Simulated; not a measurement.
```yaml
crystal:
  periodic: [false, false, false]
  atoms:
    - {symbol: Pd, position_ang: [-1.426378, -1.427732, -0.002320]}
    - {symbol: P, position_ang: [0.901698, -1.359377, -0.021893]}
    - {symbol: C, position_ang: [1.816273, -1.738255, 1.515913]}
    - {symbol: C, position_ang: [1.848376, -2.277418, -1.291988]}
    - {symbol: C, position_ang: [1.358131, 0.409086, -0.359259]}
    - {symbol: C, position_ang: [0.406913, 1.358480, 0.361896]}
    - {symbol: P, position_ang: [-1.360525, 0.900387, 0.021655]}
    - {symbol: C, position_ang: [-1.738553, 1.815864, -1.515804]}
    - {symbol: C, position_ang: [-2.281812, 1.844195, 1.291492]}
    - {symbol: H, position_ang: [2.898834, -1.561870, 1.412339]}
    - {symbol: H, position_ang: [1.631708, -2.789944, 1.778753]}
    - {symbol: H, position_ang: [1.411728, -1.123376, 2.332409]}
    - {symbol: H, position_ang: [2.920204, -2.021925, -1.275111]}
    - {symbol: H, position_ang: [1.427572, -2.053507, -2.282471]}
    - {symbol: H, position_ang: [1.730529, -3.355556, -1.110007]}
    - {symbol: H, position_ang: [1.282983, 0.544828, -1.451511]}
    - {symbol: H, position_ang: [2.408780, 0.598712, -0.080450]}
    - {symbol: H, position_ang: [0.595802, 2.409664, 0.084608]}
    - {symbol: H, position_ang: [0.541324, 1.282096, 1.454226]}
    - {symbol: H, position_ang: [-1.563777, 2.898561, -1.410974]}
    - {symbol: H, position_ang: [-1.122045, 1.412925, -2.331867]}
    - {symbol: H, position_ang: [-2.789637, 1.630087, -1.780215]}
    - {symbol: H, position_ang: [-2.027965, 2.916434, 1.276198]}
    - {symbol: H, position_ang: [-3.359504, 1.724856, 1.107833]}
    - {symbol: H, position_ang: [-2.058652, 1.422575, 2.281796]}
    - {symbol: H, position_ang: [-2.230911, -1.228154, -1.453221]}
    - {symbol: H, position_ang: [-1.221101, -2.231627, 1.447963]}
basis:
  gaussian: {orbitals: def2-TZVP, initial_orbitals: start.molden}
magnetization: {spin_polarized: true, initial_magnetization: 2}
hamiltonian: {xc: {name: wB97M-V}}
scf: {omitted_lower_state_checks: [starts]}
output: {orbitals: {seedname: orbitals}}
```

The file start.molden holds the orbitals of an earlier run on this structure, at another level or in another basis.

```sh
$ dft run in.yaml --threads 6 --pin off --events-out ev --progress --plain --max-ram 7833MiB
```

Question: Does this run fit into the memory that it is given?

Answer: No. It has 408 basis functions, and the program plans for 9 GiB where 8 GiB are given.

Run time: the wB97M-V/def2-TZVP single point behind this (27 atoms in its input) lasted 14 s of wall time on 6 threads of Intel Xeon at 2.5 GHz. The host was shared, and the program was a development build.
